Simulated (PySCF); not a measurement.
A series of related molecules.

All values: PBE0/pcSseg-1 (PySCF) at GFN2-xTB geometries, gas phase, one conformer each.

Question: Rank by HOMO–LUMO gap, lowest first.
A. `Cl[SiH2][SiH2][SiH2]CC(C#N)=C`
B. `C=C(F)C[SiH2][SiH2][SiH2]Cl`
C. `C#CC(=C)C[SiH2][SiH2][SiH2]Cl`

Answer: C (6.01 eV), A (6.27 eV), B (6.65 eV).

All values together:

```tsv
SMILES	change	formula	μ (D)	HOMO (eV)	LUMO (eV)	lowest IAO charge (e)	highest IAO charge (e)	lowest Hirshfeld charge (e)	highest Hirshfeld charge (e)
C=CC[SiH2][SiH2][SiH2]Cl	parent	C3H11ClSi3	1.45	-7.14	-0.86	-0.523 (C)	+0.528 (Si)	-0.155 (C)	+0.260 (Si)
C=C(C#N)C[SiH2][SiH2][SiH2]Cl	H on C replaced by CN	C4H10ClNSi3	3.19	-7.84	-1.56	-0.518 (C)	+0.538 (Si)	-0.189 (N)	+0.259 (Si)
C#CC(=C)C[SiH2][SiH2][SiH2]Cl	H on C replaced by ethynyl	C5H11ClSi3	2.18	-7.17	-1.16	-0.517 (C)	+0.537 (Si)	-0.151 (C)	+0.249 (Si)
C=C(F)C[SiH2][SiH2][SiH2]Cl	H on C replaced by F	C3H10ClFSi3	2.89	-7.42	-0.77	-0.543 (C)	+0.536 (Si)	-0.162 (C)	+0.253 (Si)
C=C(Cl)C[SiH2][SiH2][SiH2]Cl	H on C replaced by Cl	C3H10Cl2Si3	1.58	-7.33	-0.98	-0.529 (C)	+0.531 (Si)	-0.164 (C)	+0.248 (Si)
C=C(C)C[SiH2][SiH2][SiH2]Cl	H on C replaced by CH3	C4H13ClSi3	2.42	-7.10	-0.91	-0.524 (C)	+0.530 (Si)	-0.155 (C)	+0.255 (Si)
```

Conformers: `[CH2:1]=[CH:2][CH2:3][SiH2:4][SiH2:5][SiH2:6][Cl:7]` with C1–C2–C3–Si4 103°, C2–C3–Si4–Si5 -174°, C3–Si4–Si5–Si6 62°, Si4–Si5–Si6–Cl7 -48°; `[CH2:1]=[C:2]([C:3]#[N:4])[CH2:5][SiH2:6][SiH2:7][SiH2:8][Cl:9]` with C1–C2–C5–Si6 104°, C2–C5–Si6–Si7 64°, C5–Si6–Si7–Si8 39°, Si6–Si7–Si8–Cl9 8°; `[CH:1]#[C:2][C:3](=[CH2:4])[CH2:5][SiH2:6][SiH2:7][SiH2:8][Cl:9]` with C2–C3–C5–Si6 75°, C3–C5–Si6–Si7 49°, C5–Si6–Si7–Si8 -80°, Si6–Si7–Si8–Cl9 -169°; `[CH2:1]=[C:2]([F:3])[CH2:4][SiH2:5][SiH2:6][SiH2:7][Cl:8]` with C1–C2–C4–Si5 -110°, C2–C4–Si5–Si6 -59°, C4–Si5–Si6–Si7 -35°, Si5–Si6–Si7–Cl8 -126°; `[CH2:1]=[C:2]([Cl:3])[CH2:4][SiH2:5][SiH2:6][SiH2:7][Cl:8]` with C1–C2–C4–Si5 -112°, C2–C4–Si5–Si6 -70°, C4–Si5–Si6–Si7 -30°, Si5–Si6–Si7–Cl8 -20°; `[CH2:1]=[C:2]([CH3:3])[CH2:4][SiH2:5][SiH2:6][SiH2:7][Cl:8]` with C1–C2–C4–Si5 -97°, C2–C4–Si5–Si6 51°, C4–Si5–Si6–Si7 61°, Si5–Si6–Si7–Cl8 173°.

Question: Give the shifts from the parent, `C=CC[SiH2][SiH2][SiH2]Cl`.

Answer: 
```json
{"SMILES": "C=C(C#N)C[SiH2][SiH2][SiH2]Cl", "change in μ (D)": "+1.74", "change in HOMO (eV)": "-0.70", "change in LUMO (eV)": "-0.70"}
{"SMILES": "C#CC(=C)C[SiH2][SiH2][SiH2]Cl", "change in μ (D)": "+0.73", "change in HOMO (eV)": "-0.03", "change in LUMO (eV)": "-0.30"}
{"SMILES": "C=C(F)C[SiH2][SiH2][SiH2]Cl", "change in μ (D)": "+1.44", "change in HOMO (eV)": "-0.28", "change in LUMO (eV)": "+0.09"}
{"SMILES": "C=C(Cl)C[SiH2][SiH2][SiH2]Cl", "change in μ (D)": "+0.13", "change in HOMO (eV)": "-0.19", "change in LUMO (eV)": "-0.12"}
{"SMILES": "C=C(C)C[SiH2][SiH2][SiH2]Cl", "change in μ (D)": "+0.97", "change in HOMO (eV)": "+0.04", "change in LUMO (eV)": "-0.05"}
```

Timing: 6 timed runs behind this (PBE0/pcSseg-1 NMR shielding; inputs of 18 to 21 atoms) took 75 s to 1.9 min of wall time each (median 95 s), on one thread of Arm Neoverse N1. The hosts were shared with other jobs.
